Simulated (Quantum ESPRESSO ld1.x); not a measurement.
The numbers below are computed, except where a source is named.
Rn LIV, 33 electrons, occupied as [Ar] 3d10 4s2 4p3. Level of theory: scalar-relativistic Kohn-Sham, LDA (Slater exchange, Perdew-Wang correlation), spin-polarised, spherical densities, point nucleus; open shells are filled with parallel spins first (ld1.x of Quantum ESPRESSO 7.5).

Normalised radial functions P(r) = r R(r), r in bohr:

| r | 3d down | 4p up | 4p down |
|---|---|---|---|
| 0.001705 | 0.0003 | 0.0234 | 0.0234 |
| 0.00215 | 0.0006 | 0.0340 | 0.0341 |
| 0.002733 | 0.0011 | 0.0500 | 0.0500 |
| 0.003474 | 0.0021 | 0.0732 | 0.0732 |
| 0.004417 | 0.0040 | 0.1065 | 0.1065 |
| 0.00557 | 0.0074 | 0.1518 | 0.1519 |
| 0.007081 | 0.0140 | 0.2166 | 0.2167 |
| 0.009002 | 0.0261 | 0.3040 | 0.3042 |
| 0.01135 | 0.0472 | 0.4130 | 0.4132 |
| 0.01443 | 0.0859 | 0.5501 | 0.5504 |
| 0.01835 | 0.1535 | 0.7025 | 0.7028 |
| 0.02332 | 0.2675 | 0.8452 | 0.8456 |
| 0.02941 | 0.4436 | 0.9308 | 0.9312 |
| 0.03739 | 0.7188 | 0.8991 | 0.8995 |
| 0.04753 | 1.1058 | 0.6703 | 0.6704 |
| 0.05994 | 1.5765 | 0.2201 | 0.2197 |
| 0.0762 | 2.1016 | -0.4311 | -0.4320 |
| 0.09687 | 2.5357 | -1.0606 | -1.0615 |
| 0.1232 | 2.7045 | -1.3124 | -1.3123 |
| 0.1553 | 2.4918 | -0.8924 | -0.8903 |
| 0.1974 | 1.9035 | 0.2128 | 0.2174 |
| 0.251 | 1.1502 | 1.4645 | 1.4684 |
| 0.3165 | 0.5341 | 2.0742 | 2.0731 |
| 0.4024 | 0.1676 | 1.7518 | 1.7494 |
| 0.5115 | 0.0328 | 0.9231 | 0.9242 |
| 0.6503 | 0.0035 | 0.2897 | 0.2919 |
| 0.8201 | 0.0002 | 0.0527 | 0.0536 |
| 1.043 | 0.0000 | 0.0043 | 0.0044 |

3d down: eigenvalue -5694.3 eV, 0 radial nodes, <r> = 0.147 bohr, 90 % of the charge inside 0.226 bohr. 4p up: eigenvalue -3189.3 eV, 2 radial nodes at r = 0.0654, 0.190 bohr, <r> = 0.330 bohr, 90 % of the charge inside 0.470 bohr. 4p down (empty): eigenvalue -3172.8 eV, 2 radial nodes at r = 0.0653, 0.190 bohr, <r> = 0.330 bohr, 90 % of the charge inside 0.470 bohr.

Time and hardware: the run behind this took 0.81 s of wall time on one thread (processor not recorded).
